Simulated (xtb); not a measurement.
The aim was a calculation of C2H5Se (SMILES [CH2][Se]C), doublet, at a GFN2-xTB geometry, atoms displaced at random by about 0.06 Å a coordinate with GFN2-xTB run with xtb 6.7.1.

Here is a job for xtb.
```
$ xtb mol.xyz --gfn 2 --chrg 0 --uhf 1 --ohess --iterations 3 --json

# file mol.xyz
8

C      1.53725858     0.07826249    -0.52136595
Se    -0.06391864    -0.16832105     0.46776568
C     -1.32146735     0.60971870    -0.76269894
H      2.39387208    -0.10688611    -0.13439114
H      1.54343441     1.14478817    -1.26666223
H     -1.10287396     1.62900074    -0.90321731
H     -1.24961237     0.06924966    -1.78528924
H     -2.38220999     0.35190958    -0.56868318
```

Output, abridged:

```
          :  Broyden damping             0.4000000          :
          :  net charge                          0          :
          :  unpaired electrons                  1          :
          ...................................................

 iter      E             dE          RMSdq      gap      omega  full diag
   1     -9.9620484 -0.996205E+01  0.420E+00    3.52       0.0  T
   2     -9.9828193 -0.207709E-01  0.250E+00    3.53       1.0  T
   3     -9.9834296 -0.610375E-03  0.151E+00    3.26       1.0  T

   *** convergence criteria cannot be satisfied within 3 iterations ***

         #    Occupation            Energy/Eh            Energy/eV
      -------------------------------------------------------------
         1        2.0000           -0.7468786             -20.3236
       ...           ...                  ...                  ...
         4        2.0000           -0.5109181             -13.9028
         5        2.0000           -0.4899213             -13.3314
         6        2.0000           -0.4722949             -12.8518
         7        2.0000           -0.4527307             -12.3194
         8        2.0000           -0.4292788             -11.6813
ERROR STOP

Error termination. Backtrace:
         9        2.0000           -0.3899784             -10.6119
        10        1.0000           -0.3108681              -8.4592 (HOMO)
        11                         -0.1909231              -5.1953 (LUMO)
        12                         -0.1354103              -3.6847
        13                         -0.0277465              -0.7550
        14                          0.0353088               0.9608
        15                          0.0649497               1.7674
       ...                                ...                  ...
        22                          0.7218377              19.6422
      -------------------------------------------------------------
                  HL-Gap            0.1199450 Eh            3.2639 eV
             Fermi-level           -0.3006594 Eh           -8.1814 eV

########################################################################
[ERROR] Program stopped due to fatal error
-3- Single point calculation terminated
-2- xtb_calculator_singlepoint: Electronic structure method terminated
-1- scf: Self consistent charge iterator did not converge
########################################################################

abnormal termination of xtb
```

Question: Diagnose this run.

Answer: --iterations 3 is too few SCF cycles. The run doesn't converge: `-1- scf: Self consistent charge iterator did not converge`. Mend: leave the default.
```diff
-$ xtb mol.xyz --gfn 2 --chrg 0 --uhf 1 --ohess --iterations 3 --json
+$ xtb mol.xyz --gfn 2 --chrg 0 --uhf 1 --ohess --json
```
The mended run converges to -9.91737 Eh.
